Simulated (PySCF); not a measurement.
# Isotropic susceptibility

The calculation used GIAO CAM-B3LYP/pcSseg-1 magnetisability, rotational g tensor and spin-rotation constants, non-relativistic, gas phase (PySCF 2.14.0). Geometry: GFN2-xTB.

Each molecule in one low-energy conformer.

Problem. Give the isotropic susceptibility and related values for:
- CC(C)O[SiH2]O[SiH3]
- F[B-](F)(F)[PH+]1C=CC=C1
- CCO[SiH2]O[SiH2]C
- CCO[Si@@H]([SiH3])OC
- O=[P@@]1(P)C=C([SiH3])CC1
- C[Si](C)(C)O[SiH2]O

Solution. 
```
                 molecule  χ, cgs (10⁻⁶ cm³/mol)  magnetisability anisotropy (10⁻³⁰ J/T²)
      CC(C)O[SiH2]O[SiH3]                  -78.3                                      106
 F[B-](F)(F)[PH+]1C=CC=C1                  -78.1                                      617
        CCO[SiH2]O[SiH2]C                  -80.6                                      119
     CCO[Si@@H]([SiH3])OC                  -83.3                                      116
O=[P@@]1(P)C=C([SiH3])CC1                  -93.8                                      303
      C[Si](C)(C)O[SiH2]O                  -89.6                                       42
```

Run times: 6 timed runs behind this (inputs of 14 to 19 atoms) took 23 to 53 s of wall time each (median 51 s), on one thread of various AMD EPYC, Arm Neoverse and Intel Xeon processors. The hosts were shared with other jobs.
